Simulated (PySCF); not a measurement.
**How methods differ on the excitation energy of Rn²⁺**

Rn²⁺ [Xe] 4f14 5d10 6s2 6p4 (3P) → Rn²⁺ [Xe] 4f14 5d10 6s2 6p3 7s1 (5S), as a difference of total energies. Computed with PySCF 2.14 in aug-cc-pwCVTZ-DK3 (11s10p8d5f1g, 125 functions), with scalar relativity by spin-free X2C-1e. Correlated levels: valence: [Xe] 4f14 5d10 frozen. The calculations carry no spin-orbit coupling.

```json
{"method": "UHF", "excitation energy (eV)": "12.215"}
{"method": "MP2 (valence)", "excitation energy (eV)": "12.421"}
{"method": "SCS-MP2 (valence)", "excitation energy (eV)": "12.668"}
{"method": "CCSD (valence)", "excitation energy (eV)": "12.542"}
{"method": "CCSD(T) (valence)", "excitation energy (eV)": "12.535"}
```

How much does correlation contribute at CCSD(T) (valence)?

12.535 − (12.215) = 0.320 eV, measured against UHF.

Spin-orbit coupling is strong in these open shells (close to jj coupling). The scalar numbers leave it out and a first-order estimate fails, so it can dominate the gap to the real levels.

The promoted electron is Rydberg-like, and one or two diffuse shells describe it only roughly, which tends to raise the upper state.
